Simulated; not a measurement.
Exchange energies: the exact (Fock) value of the Kohn-Sham orbitals and density-functional approximations, as 100 (|E| - |E exact|)/|E exact|, negative where the magnitude is too small. Species: He [He]; Ac2+ [Rn] 7s1. Calculated with a radial shooting solver on a logarithmic mesh with Libxc functionals: non-relativistic Kohn-Sham, PBE, spin-polarised, spherical densities, point nucleus. Every spin shell is full or empty, so the densities are truly spherical. Functionals are evaluated on that one density, not self-consistently.

| functional | He | Ac2+ |
|---|---|---|
| exact (hartree) | -1.01337 | -408.069 |
| LDA | -13.63 | -3.67 |
| B88 | +0.31 | +0.02 |
| PBE | -0.82 | -0.38 |
| PBEsol | -5.35 | -1.77 |
| PW86 | +1.12 | -0.46 |
| OPTX | +0.35 | +1.96 |
| SOGGA | -5.56 | -1.77 |
| G96 | +0.59 | +0.43 |
| APBE | +0.82 | +0.19 |
| MS2 | +0.90 | -0.71 |
| TASK | +0.68 | -1.79 |

Cost: of two timed runs behind this, the shorter took 0.08 s of wall time and the longer 0.34 s, on one thread (processor not recorded).
